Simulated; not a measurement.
Isolated molecules relaxed with PBE0-D4/def2-TZVP; ΔE leaves out vibrations. CCSD(T)/CBS is the MP2 limit (def2-TZVPP, def2-QZVPP) plus CCSD(T) − MP2 in def2-TZVPP, frozen cores. Functionals use def2-TZVPP. B3LYP here is the variant with VWN-RPA as its local correlation; programs differ in this. HSE06 is defined as in plane-wave codes. Each species was taken in one conformer, which may not be the lowest.

`B/C=C(/C)F` + `CB(N)N` → `BNB(C)N` + `C=C(C)F`  (ligand exchange at a B–C bond)

```
             level  ΔE (kJ/mol)  difference from CCSD(T)/CBS
       LDA (SPW92)        -95.3                          2.9
            PBE-D4        -91.1                          7.1
         revPBE-D4        -90.4                          7.8
           BLYP-D4        -94.3                          3.9
            B97M-V        -90.5                          7.7
           PBE0-D4        -92.1                          6.1
          B3LYP-D4        -95.1                          3.1
        r2SCANh-D4        -91.5                          6.7
        r2SCAN0-D4        -92.3                          5.9
          HSE06-D4        -92.0                          6.2
          BHLYP-D4        -96.1                          2.1
      CAM-B3LYP-D4        -97.7                          0.5
           ωB97X-V        -94.8                          3.4
           ωB97M-V        -96.0                          2.2
            B2PLYP        -95.3                          2.9
          PBE-QIDH        -93.9                          4.3
               PBE        -90.3                          7.9
              BLYP        -92.7                          5.5
            r2SCAN        -90.7                          7.5
              PBE0        -91.4                          6.8
             B3LYP        -93.9                          4.3
           r2SCANh        -91.3                          6.9
           r2SCAN0        -92.1                          6.1
             HSE06        -91.3                          6.9
             BHLYP        -95.2                          3.0
         CAM-B3LYP        -97.0                          1.2
           LC-ωPBE        -95.0                          3.2
RPA@PBE/def2-TZVPP        -98.6                         -0.4
       HF/def2-SVP        -99.7                         -1.5
      MP2/def2-SVP       -106.6                         -8.4
     CCSD/def2-SVP       -110.3                        -12.1
  CCSD(T)/def2-SVP       -111.0                        -12.8
    MP2/def2-TZVPP        -96.3                          1.9
SCS-MP2/def2-TZVPP        -97.7                          0.5
     HF/def2-QZVPP        -94.0                          4.2
    MP2/def2-QZVPP        -95.6                          2.6
SCS-MP2/def2-QZVPP        -97.1                          1.1
      HF/CBS(def2)        -94.1                          4.1
     MP2/CBS(def2)        -95.1                          3.1
    CCSD/CBS(def2)        -98.1                          0.1
       CCSD(T)/CBS        -98.2                            0
```

Largest T1 diagnostic among the species: 0.012.

Leaving LDA and LC-ωPBE aside and taking each functional with its dispersion term where it has one, the values spread over 7.4 kJ/mol, from CAM-B3LYP-D4 to revPBE-D4. LDA lies −5.0 kJ/mol from PBE without D4. At CCSD(T), def2-SVP lies −12.8 kJ/mol from the extrapolated value and def2-TZVPP −1.2 kJ/mol.

CCSD(T)/CBS has its own doubt, a few kJ/mol and more with outer-core shells, so smaller differences from it don't rank the levels.

Wall times of runs on species here (9 to 13 atoms): revPBE-D4/def2-TZVPP single point (4 runs), 1.1 to 3.1 s each; BHLYP-D4/def2-TZVPP single point (4 runs), 1.4 to 4.4 s each; B3LYP-D4/def2-TZVPP single point (4 runs), 1.9 to 7.5 s each; CCSD(T)/def2-SVP single point (4 runs), 1.6 to 7 s each; PBE0-D4/def2-TZVP relaxation (4 runs), 11 to 66 s each; PBE0-D4/def2-TZVP vibrational analysis (4 runs), 53 s to 3.1 min each. They ran on 2 to 4 threads of various AMD EPYC and Arm Neoverse processors. The hosts were shared, and the program was a development build.
